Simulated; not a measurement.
imidazole cation (C₃H₄N₂), SMILES c1c[nH]cn1 (connectivity only; charge and spin as stated), charge +1, multiplicity 2.

The structure is a stationary point at PBE0-D3(BJ)/def2-SVP. The spin state was assumed, not searched.

Two levels are set side by side: PBE/def2-SVPD and PBE0/def2-SVPD. Energy differences of separate SCF runs at the same geometry; the states with an electron removed or added have multiplicity 1 and 1. Differences are taken from unrounded values.

| quantity | PBE0 |
|---|---|
| vertical ionisation energy (eV) | 16.58 |
| vertical electron affinity (eV) | 8.48 |

Problem. What does PBE give, and how far is it from PBE0? (Estimate from the structure and the level; the computed values follow.)

Solution. 
```tsv
quantity	PBE	PBE minus PBE0
vertical ionisation energy (eV)	16.54	-0.04
vertical electron affinity (eV)	8.58	0.10
```

Here PBE gives about what the other level gives.
